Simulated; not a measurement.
Species: Tm IV. Configuration: [Kr] 4d10 4f12 5s1.5 5p6 5d0.5 (fractional occupations, a model configuration).

Method: Dirac Kohn-Sham, BLYP, spin-unpolarised, spherical densities, finite nucleus; open shells are shared between the two j in proportion to 2j + 1; Fermi nuclear charge, rms radius 5.2256 fm; computed with a radial shooting solver on a logarithmic mesh with Libxc functionals.

Energy parts (eV):
| part | energy |
|---|---|
| total | -369499.11 |
| kinetic | 409062.24 |
| electron-nucleus | -913493.98 |
| Hartree | 142731.15 |
| exchange-correlation | -7798.52 |

Orbitals (lengths in bohr, moments of r in powers of bohr; r(90%) holds 90 % of the orbital's charge):
orbital     occ.  eigenvalue (eV)  r(90%)
1s1/2          2        -59245.00  0.0363
2s1/2          2        -10019.87   0.131
2p1/2          2        -9553.878   0.116
2p3/2          4        -8573.405   0.126
3s1/2          2        -2279.663   0.324
3p1/2          2        -2074.258   0.316
3p3/2          4        -1867.263   0.335
3d3/2          4        -1516.172   0.307
3d5/2          6        -1470.932   0.313
4s1/2          2        -477.6358   0.715
4p1/2          2        -394.9704   0.736
4p3/2          4        -348.1092   0.782
4d3/2          4        -211.9223   0.848
4d5/2          6        -203.3755   0.864
4f5/2    5.14286         -38.3315    1.26
4f7/2    6.85714         -37.0495    1.28
5s1/2        1.5         -85.2945    1.73
5p1/2          2         -62.0934    1.95
5p3/2          4         -55.7122    2.10
5d3/2        0.2         -26.3072    3.08
5d5/2        0.3         -25.7436    3.14

The highest occupied level is 5d5/2 at -25.744 eV. The electron density at the nucleus is 9.498e+05 e/bohr^3. Summed over all electrons, <r^2> = 34.09 bohr^2, which gives a Langevin (diamagnetic) susceptibility term of -27 x 10^-6 cm^3/mol.

Time and hardware: the calculation behind this took 0.29 s (wall time) on one thread (processor not recorded).
